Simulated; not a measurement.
P2+, configuration [He] 2s2 2p5.75 3s2 3p1.25 (fractional occupations, a model configuration).

All-electron calculation, non-relativistic Kohn-Sham, TPSS, spin-polarised, spherical densities, point nucleus; open shells are filled with parallel spins first; meta-GGA in the generalised Kohn-Sham scheme. Program: a radial shooting solver on a logarithmic mesh with Libxc functionals.

Energy parts (Ry):
part                       energy
total                  -678.03188
kinetic                 677.18610
electron-nucleus      -1588.97085
Hartree                 278.32901
exchange-correlation    -44.57613

Orbitals (lengths in bohr, moments of r in powers of bohr):
orbital  occ.  eigenvalue (Ry)   <1/r>
1s up       1        -155.6881   14.57
1s down     1        -155.6388   14.57
2s up       1        -14.98894   2.833
2s down     1        -14.91168   2.829
2p up       3        -11.37799   2.732
2p down  2.75        -11.28862   2.728
3s up       1         -2.64295  0.7937
3s down     1         -2.48964  0.7902
3p up    1.25         -1.90483  0.7000
3p down     0         -1.76492  0.6888
3d up       0         -0.93867  0.4885
3d down     0         -0.84111  0.4656
4s up       0         -0.80877  0.3163

The highest occupied level is 3p up at -25.916 eV. Virial ratio -V/T = 2.00125. The electron density at the nucleus is 2195 e/bohr^3. Spin moment in Bohr magnetons: 1.5. The density falls to 0.001 e/bohr^3 at r = 3.45 bohr. The spin density at the nucleus is 0.0553 e/bohr^3 (1s -0.2616, 2s 0.2940, 3s 0.0230), a Fermi contact field of 2.9 T.

Run time: the run behind this took 0.09 s (wall time) on one thread (processor not recorded).
